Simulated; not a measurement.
Program: an electronic-structure code.

input.yaml

```yaml
crystal:
  lattice:
    - [7.53, 0.0, 0.0]
    - [-3.765, 6.521171, 0.0]
    - [0.0, 0.0, 11.0]
  atoms:
    - { symbol: B, position: [0.00101155, 0.00247919, 0.07344934] }
    - { symbol: "N", position: [0.2191306, 0.10484646, 0.08194952] }
    - { symbol: B, position: [-0.00339235, 0.32790696, 0.08946034] }
    - { symbol: "N", position: [0.21863221, 0.43780666, 0.09489713] }
    - { symbol: B, position: [-0.00558311, 0.65983998, 0.10457783] }
    - { symbol: "N", position: [0.21970589, 0.7722213, 0.10216109] }
    - { symbol: B, position: [0.32935522, -0.00843575, 0.09033234] }
    - { symbol: "N", position: [0.55131647, 0.10312825, 0.08710962] }
    - { symbol: B, position: [0.3308381, 0.3279172, 0.08935613] }
    - { symbol: "N", position: [0.55041648, 0.43499753, 0.09100143] }
    - { symbol: B, position: [0.3304488, 0.6612949, 0.10119898] }
    - { symbol: "N", position: [0.55208909, 0.77221391, 0.10247791] }
    - { symbol: B, position: [0.66167784, -0.0084916, 0.0905106] }
    - { symbol: "N", position: [0.88521671, 0.10482979, 0.08212879] }
    - { symbol: B, position: [0.66189309, 0.32438874, 0.0883962] }
    - { symbol: "N", position: [0.88407864, 0.43507207, 0.09099107] }
    - { symbol: B, position: [0.6650449, 0.6597602, 0.10498415] }
    - { symbol: "N", position: [0.88637591, 0.7732103, 0.05532758], spin: 0.05 }
    - { symbol: "N", position: [0.86281097, 0.72622091, 0.19332644], spin: 0.38 }
magnetization:
  spin_polarized: true
basis:
  ecutwfc: 420.0
kpoints:
  mp_grid: { grid: [2, 2, 1] }
hamiltonian:
  xc: pbe
scf:
  occupations: { method: gaussian, width: 0.02 }
  lower_state_search: "off"
  max_iter: 73
neb:
  images: 3
  f_tol: 0.05
  max_iterations: 8
  order_check: false
  final_atoms:
    - { symbol: B, position_ang: [-0.00498883, -0.0084916, 0.0905106] }
    - { symbol: "N", position_ang: [0.21855004, 0.10482979, 0.08212879] }
    - { symbol: B, position_ang: [-0.00477358, 0.32438874, 0.0883962] }
    - { symbol: "N", position_ang: [0.21741197, 0.43507207, 0.09099107] }
    - { symbol: B, position_ang: [-0.00162177, 0.6597602, 0.10498415] }
    - { symbol: "N", position_ang: [0.21970924, 0.7732103, 0.05532758] }
    - { symbol: B, position_ang: [0.33434488, 0.00247919, 0.07344934] }
    - { symbol: "N", position_ang: [0.55246393, 0.10484646, 0.08194952] }
    - { symbol: B, position_ang: [0.32994098, 0.32790696, 0.08946034] }
    - { symbol: "N", position_ang: [0.55196554, 0.43780666, 0.09489713] }
    - { symbol: B, position_ang: [0.32775022, 0.65983998, 0.10457783] }
    - { symbol: "N", position_ang: [0.55303922, 0.7722213, 0.10216109] }
    - { symbol: B, position_ang: [0.66268855, -0.00843575, 0.09033234] }
    - { symbol: "N", position_ang: [0.8846498, 0.10312825, 0.08710962] }
    - { symbol: B, position_ang: [0.66417143, 0.3279172, 0.08935613] }
    - { symbol: "N", position_ang: [0.88374981, 0.43499753, 0.09100143] }
    - { symbol: B, position_ang: [0.66378213, 0.6612949, 0.10119898] }
    - { symbol: "N", position_ang: [0.88542242, 0.77221391, 0.10247791] }
    - { symbol: "N", position_ang: [1.1961443, 0.72622091, 0.19332644] }
```

Command:

```bash
$ dft run input.yaml --threads 2 --pin off --max-ram 5120MiB --backend cpu --events-out ev --progress --plain --runs-dir out
```

Q: What happens when this is run?

A: The program refused the input.

```
Error: 19 input errors — fix all and re-run
  1. invalid value for `neb.final_atoms`: atom 0 takes position alone, and under basis.gaussian position_ang alone
  2. invalid value for `neb.final_atoms`: atom 1 takes position alone, and under basis.gaussian position_ang alone
  3. invalid value for `neb.final_atoms`: atom 2 takes position alone, and under basis.gaussian position_ang alone
  4. invalid value for `neb.final_atoms`: atom 3 takes position alone, and under basis.gaussian position_ang alone
  5. invalid value for `neb.final_atoms`: atom 4 takes position alone, and under basis.gaussian position_ang alone
  6. invalid value for `neb.final_atoms`: atom 5 takes position alone, and under basis.gaussian position_ang alone
  7. invalid value for `neb.final_atoms`: atom 6 takes position alone, and under basis.gaussian position_ang alone
[...]
 17. invalid value for `neb.final_atoms`: atom 16 takes position alone, and under basis.gaussian position_ang alone
 18. invalid value for `neb.final_atoms`: atom 17 takes position alone, and under basis.gaussian position_ang alone
 19. invalid value for `neb.final_atoms`: atom 18 takes position alone, and under basis.gaussian position_ang alone
```

The PBE path search behind this (19 atoms in its input) lasted 0.02 s of wall time on 2 threads of Intel Xeon Platinum 8488C (Sapphire Rapids). The host was shared with other jobs. The program was a development build.
